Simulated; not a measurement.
System: H2GeOCl, charge 0, doublet. H2GeOCl (SMILES [Cl][GeH2][O], doublet).
B3LYP-D3(BJ)/def2-TZVP minimum from the program:
```
Ge
O 1 1.7899
H 1 1.5326 2 106.42
H 1 1.5326 3 116.68 2 -118.55
Cl 1 2.1631 3 108.17 4 -122.16
```
Charge 0, spin multiplicity 2.

Total energies in hartree. Radicals and triplets start from unrestricted determinants; spin-orbit coupling is neglected. Cores are frozen in correlated methods (noble-gas shells, and filled d and f shells in the p block). No relativity. For partners of very few electrons the exact lower level stands in for a higher one.

```tsv
species	HF/def2-TZVPP	CCSD(T)/def2-TZVPP	HF/def2-QZVPP	CCSD(T)/def2-QZVPP	CCSD(T)/def2-SVP	CCSDT(Q)/def2-SVP
1: H2GeOCl (SMILES [O][GeH2][Cl], doublet)	-2610.95355	-2611.50438	-2611.01222	-2611.60743	-2610.84253	-2610.84443
2: Ge (triplet)	-2075.32100	-2075.38759	-2075.36298	-2075.43218	-2075.11580	-2075.11612
3: O (triplet)	-74.81563	-74.97674	-74.81863	-74.99407	-74.83747	-74.83766
4: Cl (doublet)	-459.47685	-459.66464	-459.48954	-459.69535	-459.44599	-459.44629
5: H (doublet)	-0.49981	-0.49981	-0.49998	-0.49998	-0.49928	-0.49928
```

Question: Work out the atomisation energy (electronic, to ground-state atoms) in kJ/mol: take Hartree-Fock from def2-QZVPP, extrapolate the CCSD(T) correlation energy as X^-3 (X = 3, 4), and add CCSDT(Q) - CCSD(T) in def2-SVP. 1 hartree = 2625.5 kJ/mol.

Answer: 
Species 1: correlation (64·(-0.59521) - 27·(-0.55083))/37 = -0.62760; step -0.00190; E1 = -2611.01222 + (-0.62760) + (-0.00190) = -2611.64172
Species 2: correlation (64·(-0.06920) - 27·(-0.06659))/37 = -0.07110; step -0.00032; E2 = -2075.36298 + (-0.07110) + (-0.00032) = -2075.43440
Species 3: correlation (64·(-0.17544) - 27·(-0.16111))/37 = -0.18590; step -0.00019; E3 = -74.81863 + (-0.18590) + (-0.00019) = -75.00472
Species 4: correlation (64·(-0.20581) - 27·(-0.18779))/37 = -0.21896; step -0.00030; E4 = -459.48954 + (-0.21896) + (-0.00030) = -459.70880
Species 5: correlation (64·(0.00000) - 27·(0.00000))/37 = 0.00000; step +0.00000; E5 = -0.49998 + (0.00000) + (+0.00000) = -0.49998
-1·E1 +1·E2 +1·E3 +1·E4 +2·E5 = 0.49384 hartree = 1296.6 kJ/mol.
